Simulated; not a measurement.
Results of a calculation; reference values are marked as such.
How relativity changes the ionisation of the curium ion Cm3+ ([Rn] 5f7) to Cm4+ ([Rn] 5f6). Spin-unpolarised spherical Kohn-Sham, BLYP, point nucleus unless stated (finite: rms radius 5.8153 fm), a radial shooting solver on a logarithmic mesh with Libxc functionals. A level marked "c x" has the speed of light scaled by that factor and shares open shells by 2j + 1; other Dirac levels either fill j = l - 1/2 first or share by 2j + 1.

level	E(Cm3+) (hartree)	E(Cm4+) (hartree)	IE (eV)	HOMO	<r> HOMO (bohr)
non-rel.	-28396.5666	-28394.8884	45.666	5f	1.108
scalar-rel.	-31225.5758	-31224.1749	38.118	5f	1.202
scalar-rel., finite nucleus	-31199.1340	-31197.7326	38.132	5f	1.201
Dirac, 2j+1 shares	-31366.3486	-31364.9608	37.765	5f7/2	1.222
Dirac, low j first	-31366.5048	-31365.1528	36.790	5f7/2	1.228
Dirac, 2j+1 shares, finite nucleus	-31339.2943	-31337.9059	37.781	5f7/2	1.222
Dirac, c x 1.25	-30083.3335	-30081.8414	40.600	5f7/2	1.174
Dirac, c x 2	-28989.3760	-28987.7705	43.689	5f7/2	1.131
Dirac, c x 5	-28486.8106	-28485.1440	45.350	5f7/2	1.111

NIST Atomic Spectra Database: 37.7 eV (semi-empirical). The relativistic part of the total energy of Cm3+ is -2943 hartree (Dirac, 2j+1 shares, finite nucleus), 10 % of the non-relativistic value. Spin polarisation and multiplet splitting of open shells are left out at every level.

Beside tabulated values, note that relativity, absent from the non-relativistic runs, is large for the heavy elements, and spin-unpolarised runs miss the spin-polarisation part of the exchange energy of open shells, and scalar-relativistic runs lack spin-orbit coupling.

Run times: 18 timed runs behind this took 0.18 to 0.28 s of wall time each (median 0.26 s), on one thread (processor not recorded).
